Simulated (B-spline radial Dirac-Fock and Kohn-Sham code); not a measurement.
## Scattering functions of Ds³⁵⁺

System: darmstadtium as Ds³⁵⁺, configuration [Xe] 4f14 5d7 (predicted ground configuration).

Input file task.json (cfg lists n, l and occupation; rrms is the nuclear radius in fm):

```json
{"items": [{
  "Z": 110,
  "q": 35,
  "cfg": [[1, 0, 2], [2, 0, 2], [2, 1, 6], [3, 0, 2], [3, 1, 6], [3, 2, 10], [4, 0, 2], [4, 1, 6], [4, 2, 10], [4, 3, 14], [5, 0, 2], [5, 1, 6], [5, 2, 7]],
  "A": 282,
  "rrms": 6.0522,
  "do": ["scatter"],
  "s": [0.0, 0.04, 0.05, 0.06, 0.07, 0.09, 0.11, 0.13, 0.16, 0.2, 0.25, 0.31, 0.38, 0.46, 0.57, 0.7, 0.86, 1.06, 1.3, 1.61, 1.98, 2.43, 2.99],
  "pz": [0, 0.1, 0.14, 0.19, 0.26, 0.35, 0.48, 0.66, 0.9, 1.2, 1.7, 2.3, 3.1, 4.3, 5.9, 8.1, 11.0, 15.0, 21.0, 28.0, 39.0],
  "hv_scatter": [2000, 5000, 8047.8, 10000, 17479.3, 20000, 100000, 200000]
}]}
```

Command: `python xray_run.py task.json out`

Model: Dirac-Fock densities. Program: a radial atomic solver. f₀ is the Fourier transform of the spherical electron density, S the Waller-Hartree incoherent function, and s = sin θ/λ. The electron scattering factor follows from the Mott-Bethe formula f_e = 0.023934 Å⁻¹·(Z − f₀)/s².

```
s (Å⁻¹)      f₀       S  f_e (Å)
      0  75.000   0.000        –
   0.04  74.914   0.070  524.841
   0.05  74.866   0.109  336.360
   0.06  74.807   0.157  233.975
   0.07  74.738   0.214  172.239
   0.09  74.567   0.351  104.698
   0.11  74.355   0.522   70.506
   0.13  74.102   0.725   50.839
   0.16  73.648   1.086   33.987
    0.2  72.907   1.666   22.195
   0.25  71.778   2.531   14.637
   0.31  70.155   3.738    9.924
   0.38  67.943   5.316    6.971
   0.46  65.090   7.253    5.080
   0.57  60.805   9.997    3.624
    0.7  55.552  13.194    2.659
   0.86  49.334  16.959    1.963
   1.06  42.532  21.391    1.437
    1.3  36.045  26.242    1.047
   1.61  29.778  31.514    0.741
   1.98  24.148  36.510    0.524
   2.43  19.116  41.554    0.368
   2.99  15.241  46.988    0.254
```

f₀ starts at the number of electrons, 75, and has fallen to half at s ≈ 1.25 Å⁻¹. The sum of ⟨r²⟩ over the electrons is 7.292 bohr². For an ion f_e diverges as s goes to zero, because of the net charge.

Values without a named source are computed, but for edge energies of neutral atoms, which are taken from tables.
